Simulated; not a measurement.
Mt I, 109 electrons, occupied as [Rn] 5f14 6d7 7s2 (a chosen configuration; the ground configuration is not known). All-electron calculation, scalar-relativistic Kohn-Sham, exchange-only LDA, spin-polarised, spherical densities, finite nucleus; open shells are filled with parallel spins first (spin-orbit coupling, left out, can overturn this in heavy ions); Fermi nuclear charge, rms radius 6.02 fm (estimated from 0.836 A^(1/3) + 0.57 fm). Program: a radial shooting solver on a logarithmic mesh with Libxc functionals.

Radial electron density D(r) = 4 pi r^2 rho(r):

r (bohr),D(r) (e/bohr),spin D(r)
0.0007405,41.90,0.0000183
0.000869,49.70,0.0000211
0.001012,58.12,0.0000240
0.001187,68.09,0.0000269
0.001382,78.58,0.0000293
0.001622,90.61,0.0000309
0.001903,103.5,0.0000309
0.002216,116.1,0.0000283
0.0026,129.4,0.0000211
0.003051,142.1,0.00000699
0.003552,152.8,-0.0000161
0.004168,161.8,-0.0000549
0.004892,167.6,-0.000115
0.005695,169.5,-0.000197
0.006683,167.5,-0.000317
0.00778,162.2,-0.000467
0.00913,154.5,-0.000655
0.01071,147.0,-0.000845
0.01247,143.1,-0.000957
0.01464,145.5,-0.000843
0.01718,156.7,-0.000177
0.02,175.0,0.00147
0.02347,198.2,0.00509
0.02754,218.0,0.0118
0.03206,226.3,0.0223
0.03762,219.8,0.0386
0.0438,202.5,0.0587
0.05139,184.1,0.0813
0.06031,179.7,0.0983
0.07021,193.5,0.0997
0.0824,215.8,0.0774
0.09669,224.3,0.0342
0.1126,207.0,-0.00549
0.1321,173.1,-0.0108
0.1538,152.2,0.0389
0.1805,157.0,0.123
0.2118,172.1,0.166
0.2465,166.3,0.118
0.2893,130.9,0.0211
0.3395,89.86,0.0158
0.3953,69.95,0.160
0.4638,68.74,0.339
0.5443,69.22,0.326
0.6337,60.91,0.112
0.7436,46.60,-0.0599
0.8657,34.34,0.116
1.016,25.10,0.703
1.192,18.39,1.42
1.388,13.32,1.90
1.629,9.200,1.99
1.911,6.271,1.70
2.225,4.317,1.25
2.611,2.808,0.770
3.064,1.687,0.396
3.567,0.9336,0.173
4.186,0.4352,0.0542
4.873,0.1806,0.0108
5.719,0.05953,-0.000936
6.711,0.01591,-0.00158
7.813,0.003665,-0.000688
9.169,0.0006108,-0.000178

D(r) has 5 maxima, at r = 0.00569, 0.0326, 0.0944, 0.222, 0.511 bohr, and minima at 0.0129, 0.0579, 0.161, 0.428 bohr, inside which lie 1.78, 10.59, 30.31, 62.85 electrons.

Timing: the run behind this needed 0.48 s on one thread (processor not recorded).
